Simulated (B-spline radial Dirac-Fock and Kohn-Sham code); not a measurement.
# X-ray scattering factor of Se⁶⁺

System: Se⁶⁺ in the configuration 1s2 2s2 2p6 3s2 3p6 3d9 4p1 (an excited configuration).

Level of theory: Dirac-Fock orbitals of the configuration average with a finite nucleus; an atomic code on a B-spline grid. f₀ is the Fourier transform of the spherical electron density, S the Waller-Hartree incoherent function, and s = sin θ/λ.

| s (Å⁻¹) | f₀ | S |
| --- | --- | --- |
| 0 | 28.000 | 0.000 |
| 0.05 | 27.814 | 0.225 |
| 0.1 | 27.276 | 0.834 |
| 0.15 | 26.443 | 1.681 |
| 0.2 | 25.387 | 2.630 |
| 0.25 | 24.184 | 3.613 |
| 0.3 | 22.894 | 4.611 |
| 0.35 | 21.565 | 5.623 |
| 0.4 | 20.228 | 6.642 |
| 0.45 | 18.908 | 7.650 |
| 0.5 | 17.623 | 8.634 |
| 0.6 | 15.218 | 10.489 |
| 0.7 | 13.108 | 12.169 |
| 0.8 | 11.342 | 13.672 |
| 0.9 | 9.922 | 15.002 |
| 1 | 8.813 | 16.172 |
| 1.1 | 7.962 | 17.195 |
| 1.2 | 7.311 | 18.088 |
| 1.4 | 6.407 | 19.559 |
| 1.6 | 5.784 | 20.717 |
| 1.8 | 5.267 | 21.663 |
| 2 | 4.785 | 22.457 |
| 2.5 | 3.658 | 23.971 |
| 3 | 2.745 | 24.981 |
| 3.5 | 2.109 | 25.647 |
| 4 | 1.704 | 26.100 |
| 5 | 1.293 | 26.686 |
| 6 | 1.092 | 27.076 |

f₀ starts at the number of electrons, 28, and has fallen to half at s ≈ 0.66 Å⁻¹. The sum of ⟨r²⟩ over the electrons is 10.20 bohr².

Values without a named source are computed, but for edge energies of neutral atoms, which are taken from tables.
